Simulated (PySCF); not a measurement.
**Correlation energy of Bk⁷⁵⁺ (berkelium, charge +75)**

Starting occupation: [Ar] 3d4, 3d3/2 with m_j = -3/2, -1/2, +1/2, +3/2. All numbers are calculated (PySCF 2.14, X2C-1e with screened-nucleus spin-orbit coupling, Gaussian nucleus, in an uncontracted even-tempered set (15 s from 29 bohr⁻², ratio 2.8; 13 p from 38 bohr⁻², ratio 2.8; 8 d from 38 bohr⁻², ratio 2.8; 3 f from 120 bohr⁻², ratio 3)). Frozen: [Ne]; 12 electrons correlated; the 72 highest virtual spinors left out.

MP2 pair energies summed by pair of shells (mhartree):

```
       pair   energy  share (%)
3p3/2-3p3/2  -178.65       32.7
3d3/2-3p3/2  -124.75       22.8
3d3/2-3d3/2   -81.71       15.0
3p1/2-3p3/2   -34.71        6.4
3p3/2-3s1/2   -32.03        5.9
3d3/2-3s1/2   -31.59        5.8
3d3/2-3p1/2   -26.81        4.9
3p1/2-3s1/2   -14.83        2.7
3s1/2-3s1/2   -11.25        2.1
3p1/2-3p1/2    -9.97        1.8
```

Total MP2 correlation energy: -546.29 mhartree.

At this charge the one-electron X2C treatment keeps the bare 1/r₁₂, with no two-electron picture change or Breit term. The effect here is smaller than on the frozen 1s shell.

Cost: the PySCF run behind this took 1.3 s of wall time on one thread of Arm Neoverse V1. The host was shared, so the time is rough. Work shared with other runs, such as the integrals, isn't counted.
